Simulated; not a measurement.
The numbers below are computed, except where a source is named.
Exchange energies: the exact (Fock) value of the Kohn-Sham orbitals and density-functional approximations, in hartree. Species: No2+ [Rn] 5f14; Sr+ [Kr] 5s1; Bi4+ [Xe] 4f14 5d10 6s1; Gd3+ [Xe] 4f7; Ac3+ [Rn]. Code: a radial shooting solver on a logarithmic mesh with Libxc functionals. Model: non-relativistic Kohn-Sham, exchange-only PBE, spin-polarised, spherical densities, point nucleus. Every spin shell is full or empty, so the densities are truly spherical. Functionals are evaluated on that one density, not self-consistently.

functional      No2+       Sr+      Bi4+      Gd3+      Ac3+
exact       -511.437  -101.742  -365.061  -235.729  -407.884
LDA          -494.24   -96.215   -351.29   -225.80   -392.88
B88          -511.90   -101.80   -365.20   -236.09   -407.95
revPBE       -510.29   -101.49   -364.03   -235.33   -406.64
PW91         -511.81   -101.75   -365.12   -236.03   -407.87
OPTX         -522.79   -102.67   -372.08   -239.67   -415.89
WC           -508.77   -100.77   -362.72   -234.24   -405.28
AM05         -495.05   -96.645   -352.01   -226.41   -393.61
B86b         -511.51   -101.79   -364.95   -235.97   -407.66
G96          -514.07   -102.07   -366.68   -236.95   -409.62
revTPSS      -507.10   -100.89   -361.71   -233.79   -404.06
SCAN         -511.54   -101.98   -365.18   -236.16   -407.89
r2SCAN       -510.38   -101.70   -364.33   -235.57   -406.91
TASK         -503.16   -99.286   -358.52   -231.08   -400.63

Cost: 5 timed runs behind this took 0.2 to 0.36 s of wall time each (median 0.31 s), on one thread (processor not recorded).
